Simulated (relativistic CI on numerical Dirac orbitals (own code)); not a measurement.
Electric-dipole lines of Fl76+

These numbers are calculated, not measured: Dirac-Coulomb-Breit CI, orbitals from a KLI potential per configuration, model QED, unscaled Slater integrals (own radial code, finite nucleus).

Configurations in the expansion (outside the closed core [Ar] 3d10): 4s2 4p6 4d2, 4s2 4p6 4d 4f, 4s2 4p5 4d3, 4s2 4p5 4d2 4f, 4s 4p6 4d3, 4s 4p6 4d2 4f, 4s2 4p6 4f 5s, 4s2 4p6 4d 5s, 4s2 4p6 4d 5p, 4s2 4p5 4d2 5s, 4s2 4p6 4d 5d, 4s2 4p6 4d 5f, 4s2 4p6 5s 5p, 4s2 4p6 4d 5g, 4s2 4p6 4d 6s, 4s2 4p6 4d 7s, 4s2 4p6 4f2, 4s2 4p5 4f3, 4s 4p6 4f3, 4p6 4d4, 4p5 4d5, 4p5 4d4 4f, 4s2 4p6 4f 5p, 4s2 4p5 4f2 5p, 4s 4p6 4f2 5p, 4s2 4p6 5s2, 4s2 4p5 4f 5s2, 4s 4p6 4f 5s2, 4s2 4p6 5p2, 4s2 4p5 4f 5p2, 4s 4p6 4f 5p2, 4s 4p6 4d 5s2, 4s 4p5 4d 4f 5s2, 4p6 4d 4f 5s2, 4p6 4d2 5s2, 4p5 4d3 5s2, 4p5 4d2 4f 5s2. Double excitations out of closed p, d and f shells are left out; levels of such configurations are missing from the list, as are those of other unlisted configurations, and high levels can miss mixing partners. These lack a partner that the ground configuration has and come out too high: 4s2 4p5 4d2 5s.

| λ vac (Å) | Lower | Upper | A (s⁻¹) | log gf | S velocity/length |
| --- | --- | --- | --- | --- | --- |
| 20.997 | 4s2 4p6 4d2 3F_2 [1] | 4s2 4p6 4d 4f 3G°_3 [38] | 1.21e+13 | 0.75 | 0.89 |
| 21.280 | 4s2 4p6 4d2 3F_3 [3] | 4s2 4p6 4d 4f 3F°_3 [80] | 5.87e+12 | 0.45 | 0.86 |
| 21.316 | 4s2 4p6 4d2 3F_3 [3] | 4s2 4p6 4d 4f 3G°_4 [79] | 4.91e+12 | 0.48 | 0.90 |
| 21.339 | 4s2 4p6 4d2 3P_0 [2] | 4s2 4p6 4d 4f 3D°_1 [39] | 9.00e+12 | 0.27 | 0.89 |
| 21.383 | 4s2 4p6 4d2 3P_2 [4] | 4s2 4p6 4d 4f 3D°_2 [81] | 7.00e+12 | 0.38 | 0.87 |
| 21.395 | 4s2 4p6 4d2 3P_1 [6] | 4s2 4p6 4d 4f 3P°_1 [82] | 7.38e+12 | 0.18 | 0.88 |
| 21.461 | 4s2 4p6 4d 4f 3G°_4 [40] | 4s2 4p5 4d2 4f 3G_4 [316] | 5.17e+12 | 0.51 | 0.78 |
| 21.501 | 4s2 4p6 4d2 3P_1 [6] | 4s2 4p6 4d 4f 3D°_2 [81] | 2.67e+12 | -0.03 | 0.87 |
| 21.517 | 4s2 4p6 4d 4f 3F°_3 [41] | 4s2 4p6 4f2 3F_3 [318] | 6.54e+12 | 0.50 | 0.77 |
| 21.551 | 4s2 4p6 4d2 3P_2 [4] | 4s2 4p6 4d 4f 3F°_3 [80] | 4.47e+12 | 0.34 | 0.88 |
| 21.572 | 4s2 4p6 4d 4f 3G°_4 [40] | 4s2 4p6 4f2 3H_5 [315] | 5.04e+12 | 0.59 | 0.79 |
| 21.704 | 4s2 4p6 4d2 1G_4 [5] | 4s2 4p6 4d 4f 3G°_4 [79] | 5.40e+12 | 0.54 | 0.82 |
| 21.729 | 4s2 4p6 4d 4f 3H°_5 [42] | 4s2 4p6 4f2 1I_6 [317] | 6.95e+12 | 0.81 | 0.79 |
| 21.789 | 4s2 4p6 4d2 3F_2 [1] | 4s2 4p6 4d 4f 3F°_2 [37] | 7.69e+12 | 0.44 | 0.87 |
| 21.811 | 4s2 4p6 4d2 1G_4 [5] | 4s2 4p6 4d 4f 1H°_5 [78] | 6.70e+12 | 0.72 | 0.93 |
| 21.911 | 4s2 4p6 4d 4f 3H°_5 [42] | 4s2 4p6 4f2 3H_5 [315] | 4.21e+12 | 0.52 | 0.79 |
| 22.002 | 4s2 4p5 4d3 3P°_1 [8] | 4s2 4p5 4d2 4f 3D_2 [117] | 4.33e+12 | 0.20 | 0.92 |
| 22.028 | 4s2 4p5 4d3 3F°_3 [10] | 4s2 4p5 4d2 4f 3F_3 [119] | 3.71e+12 | 0.28 | 0.88 |
| 22.033 | 4s2 4p5 4d3 1H°_5 [28] | 4s2 4p5 4d2 4f 3H_6 [207] | 4.93e+12 | 0.67 | 0.90 |
| 22.035 | 4s2 4p5 4d3 3H°_6 [20] | 4s2 4p5 4d2 4f 3I_7 [195] | 5.25e+12 | 0.76 | 0.92 |
| 22.047 | 4s2 4p5 4d3 3F°_3 [10] | 4s2 4p5 4d2 4f 3G_4 [118] | 5.05e+12 | 0.52 | 0.98 |
| 22.071 | 4s2 4p5 4d3 3D°_2 [7] | 4s2 4p5 4d2 4f 3D_2 [110] | 2.53e+12 | -0.03 | 0.86 |
| 22.073 | 4s2 4p5 4d3 3D°_2 [7] | 4s2 4p5 4d2 4f 3F_3 [109] | 4.02e+12 | 0.31 | 0.97 |
| 22.154 | 4s2 4p5 4d3 3G°_5 [19] | 4s2 4p5 4d2 4f 3I_6 [193] | 3.97e+12 | 0.58 | 0.93 |
| 22.297 | 4s2 4p5 4d3 3H°_6 [57] | 4s2 4p5 4d2 4f 3I_7 [348] | 4.06e+12 | 0.66 | 0.86 |
| 22.300 | 4s2 4p5 4d3 3F°_4 [30] | 4s2 4p5 4d2 4f 3G_5 [209] | 3.59e+12 | 0.47 | 0.93 |
| 22.394 | 4s2 4p5 4d3 3I°_7 [49] | 4s2 4p5 4d2 4f 3K_8 [336] | 4.14e+12 | 0.72 | 0.91 |
| 22.504 | 4s2 4p6 4d 4f 3G°_3 [38] | 4s2 4p6 4f2 3H_4 [302] | 9.22e+12 | 0.80 | 0.83 |
| 22.578 | 4s2 4p6 4d2 3F_4 [11] | 4s2 4p5 4d3 3D°_3 [122] | 6.35e+12 | 0.53 | 0.85 |
| 22.654 | 4s2 4p6 4d 4f 3H°_5 [42] | 4s2 4p5 4d2 4f 3G_4 [313] | 5.97e+12 | 0.62 | 0.71 |
| 22.677 | 4s2 4p6 4d2 1G_4 [5] | 4s2 4p5 4d3 1F°_3 [77] | 6.44e+12 | 0.54 | 0.87 |
| 22.689 | 4s2 4p6 4d2 3F_3 [3] | 4s2 4p5 4d3 3D°_2 [75] | 5.64e+12 | 0.34 | 0.84 |
| 22.782 | 4s2 4p6 4d2 3P_2 [4] | 4s2 4p5 4d3 3S°_1 [76] | 5.11e+12 | 0.08 | 0.80 |
| 22.936 | 4s2 4p6 4d2 3F_2 [1] | 4s2 4p5 4d3 3D°_1 [35] | 5.15e+12 | 0.09 | 0.81 |
| 22.936 | 4s2 4p6 4d2 3F_3 [3] | 4s2 4p5 4d3 3F°_4 [74] | 1.24e+12 | -0.06 | 0.92 |
| 22.940 | 4s2 4p6 4d2 3F_4 [11] | 4s2 4p5 4d3 3F°_4 [120] | 7.13e+12 | 0.70 | 0.80 |
| 22.974 | 4s2 4p6 4d 4f 3H°_4 [36] | 4s2 4p5 4d2 4f 3I_5 [214] | 6.71e+12 | 0.77 | 0.78 |
| 23.386 | 4s2 4p6 4d2 1G_4 [5] | 4s2 4p5 4d3 3F°_4 [74] | 3.04e+12 | 0.35 | 0.74 |
| 23.432 | 4s2 4p6 4d2 3F_3 [3] | 4s2 4p5 4d3 3F°_3 [67] | 2.33e+12 | 0.13 | 0.76 |
| 23.476 | 4s2 4p6 4d2 1D_2 [12] | 4s2 4p5 4d3 3D°_3 [115] | 2.30e+12 | 0.12 | 0.83 |
| 23.581 | 4s2 4p6 4d2 3P_1 [6] | 4s2 4p5 4d3 1D°_2 [72] | 2.61e+12 | 0.04 | 0.81 |
| 23.608 | 4s2 4p6 4d2 1D_2 [12] | 4s2 4p5 4d3 3P°_2 [112] | 4.66e+12 | 0.29 | 0.85 |
| 24.104 | 4s2 4p6 4d 4f 1H°_5 [78] | 4s2 4p5 4d2 4f 3H_6 [366] | 5.59e+12 | 0.80 | 0.82 |
| 24.495 | 4s2 4p6 4d2 3F_4 [11] | 4s2 4p5 4d3 3G°_5 [100] | 2.39e+12 | 0.37 | 0.84 |
| 28.066 | 4s2 4p6 4d2 3F_4 [11] | 4s2 4p6 4d 4f 3G°_5 [87] | 1.38e+12 | 0.25 | 1.06 |

Terms are leading LS components. Brackets give the number of a level in order of energy, since labels repeat. The list gives strong lines, with weight on those to low levels, among the lowest 400 of 5247 levels, so that lines to higher ones, which can be the strongest, are missing. Levels whose partners in the same complex of configurations lie outside the list can be far off, and so can their lines. Rates are taken at the computed energies, electric ones in the length gauge. A velocity-to-length ratio far from 1 marks an uncertain rate.

At this charge energies of transitions that change n are usually good to better than 1 %, and those within a shell (Δn = 0) to a few per cent.

LS names give the leading component of a level, which can be under half, so a name can repeat, a term be missing and a line seem to break the LS rules.

Cost: the calculation behind this took 6.7 s of wall time on one thread of Arm Neoverse V2. The host was shared with other jobs, which can slow a run.
